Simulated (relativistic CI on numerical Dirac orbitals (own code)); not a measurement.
Cf³⁺: computed level list

Calculated at this level of theory: Dirac-Coulomb-Breit CI, orbitals from a KLI potential per configuration, QED by a radiative potential, valence Slater integrals scaled by 0.75 (own radial code, finite nucleus).

CI space (outside the closed core [Rn]): 5f9.

The lowest level is 5f9 6H°_15/2, with 66 % of that term; Hund's rules for 5f9 give 6H° with J = 15/2, in agreement.

| No. | Configuration | Term | J | E (cm⁻¹) | % | jj configuration (%) |
| --- | --- | --- | --- | --- | --- | --- |
| 1 | 5f9 | 6H° | 15/2 | 0.0 | 66 | 5f7/2^3 (66) |
| 2 | 5f9 | 4F° | 9/2 | 6555.9 | 41 | 5f7/2^3 (75) |
| 3 | 5f9 | 6F° | 11/2 | 6938.7 | 37 | 5f7/2^3 (61) |
| 4 | 5f9 | 6H° | 13/2 | 8125.2 | 81 | 5f5/2^5 5f7/2^4 (76) |
| 5 | 5f9 | 4D° | 3/2 | 11831.1 | 32 | 5f7/2^3 (80) |
| 6 | 5f9 | 6F° | 11/2 | 11832.9 | 40 | 5f5/2^5 5f7/2^4 (67) |
| 7 | 5f9 | 6H° | 9/2 | 13055.2 | 44 | 5f5/2^5 5f7/2^4 (70) |
| 8 | 5f9 | 6F° | 7/2 | 13592.2 | 54 | 5f5/2^5 5f7/2^4 (75) |
| 9 | 5f9 | 6H° | 7/2 | 14390.8 | 44 | 5f5/2^5 5f7/2^4 (38) |
| 10 | 5f9 | 2K° | 15/2 | 14407.7 | 25 | 5f5/2^5 5f7/2^4 (58) |
| 11 | 5f9 | 6H° | 5/2 | 15210.5 | 27 | 5f7/2^3 (35) |
| 12 | 5f9 | 6F° | 5/2 | 16604.7 | 45 | 5f5/2^5 5f7/2^4 (64) |
| 13 | 5f9 | 6F° | 1/2 | 16866.1 | 49 | 5f5/2^5 5f7/2^4 (80) |
| 14 | 5f9 | 4K° | 17/2 | 18903.4 | 47 | 5f5/2^5 5f7/2^4 (98) |
| 15 | 5f9 | 4M° | 21/2 | 19708.6 | 74 | 5f5/2^5 5f7/2^4 (88) |
| 16 | 5f9 | 4L° | 19/2 | 20231.1 | 52 | 5f5/2^5 5f7/2^4 (92) |
| 17 | 5f9 | 4P° | 5/2 | 21521.7 | 37 | 5f5/2^5 5f7/2^4 (48) |
| 18 | 5f9 | 4I° | 13/2 | 21799.6 | 29 | 5f5/2^5 5f7/2^4 (77) |
| 19 | 5f9 | 6H° | 11/2 | 21836.3 | 38 | 5f5/2^4 5f7/2^5 (63) |
| 20 | 5f9 | 6F° | 9/2 | 21916.2 | 34 | 5f5/2^4 5f7/2^5 (57) |
| 21 | 5f9 | 6F° | 3/2 | 22979.9 | 40 | 5f5/2^5 5f7/2^4 (44) |
| 22 | 5f9 | 4D° | 7/2 | 23409.0 | 34 | 5f5/2^5 5f7/2^4 (43) |
| 23 | 5f9 | 4I° | 11/2 | 23596.6 | 30 | 5f5/2^5 5f7/2^4 (64) |
| 24 | 5f9 | 4F° | 9/2 | 24904.2 | 31 | 5f5/2^5 5f7/2^4 (62) |
| 25 | 5f9 | 4K° | 15/2 | 25668.1 | 26 | 5f5/2^5 5f7/2^4 (67) |
| 26 | 5f9 | 4I° | 9/2 | 26468.2 | 32 | 5f5/2^5 5f7/2^4 (73) |
| 27 | 5f9 | 4F° | 3/2 | 27259.2 | 38 | 5f5/2^5 5f7/2^4 (62) |
| 28 | 5f9 | 4I° | 15/2 | 27283.1 | 33 | 5f5/2^4 5f7/2^5 (73) |
| 29 | 5f9 | 4G° | 7/2 | 27546.3 | 35 | 5f5/2^5 5f7/2^4 (69) |
| 30 | 5f9 | 4F° | 5/2 | 27989.6 | 33 | 5f5/2^4 5f7/2^5 (53) |
| 31 | 5f9 | 4H° | 11/2 | 28720.9 | 40 | 5f5/2^5 5f7/2^4 (54) |
| 32 | 5f9 | 2F° | 7/2 | 28790.6 | 43 | 5f5/2^4 5f7/2^5 (57) |
| 33 | 5f9 | 2F° | 5/2 | 28974.1 | 29 | 5f5/2^5 5f7/2^4 (63) |
| 34 | 5f9 | 4H° | 13/2 | 29018.4 | 36 | 5f5/2^4 5f7/2^5 (48) |
| 35 | 5f9 | 4M° | 17/2 | 29206.0 | 57 | 5f5/2^4 5f7/2^5 (88) |
| 36 | 5f9 | 4F° | 3/2 | 29803.3 | 28 | 5f5/2^5 5f7/2^4 (64) |
| 37 | 5f9 | 4M° | 19/2 | 30161.6 | 65 | 5f5/2^4 5f7/2^5 (92) |
| 38 | 5f9 | 4P° | 1/2 | 30904.8 | 60 | 5f5/2^4 5f7/2^5 (67) |
| 39 | 5f9 | 4L° | 17/2 | 31009.1 | 51 | 5f5/2^4 5f7/2^5 (63) |
| 40 | 5f9 | 6P° | 5/2 | 31249.2 | 31 | 5f5/2^4 5f7/2^5 (51) |
| 41 | 5f9 | 6P° | 7/2 | 31262.0 | 47 | 5f5/2^4 5f7/2^5 (57) |
| 42 | 5f9 | 4K° | 13/2 | 31376.0 | 32 | 5f5/2^5 5f7/2^4 (59) |
| 43 | 5f9 | 4G° | 11/2 | 31776.8 | 30 | 5f5/2^4 5f7/2^5 (60) |
| 44 | 5f9 | 4G° | 9/2 | 32961.3 | 27 | 5f5/2^5 5f7/2^4 (45) |
| 45 | 5f9 | 4L° | 13/2 | 33327.9 | 45 | 5f5/2^4 5f7/2^5 (64) |

Energies count from the lowest computed level; ° marks odd parity. Filled j subshells are mostly left out of the jj labels.

The mean weight of the leading LS term, summed over parents, in these 45 levels is 41 %, and that of the leading jj configuration (from the same eigenvectors) 65 %, so jj coupling describes them better and the LS labels are nominal.

One configuration and one scale for all Slater integrals: terms of lower spin can come out thousands of cm⁻¹ low, and their order can be wrong.

LS names give the leading component of a level, which can be under half, so a name can repeat, a term be missing and a line seem to break the LS rules.

The calculation behind this took 0.51 s on one thread (processor not recorded).
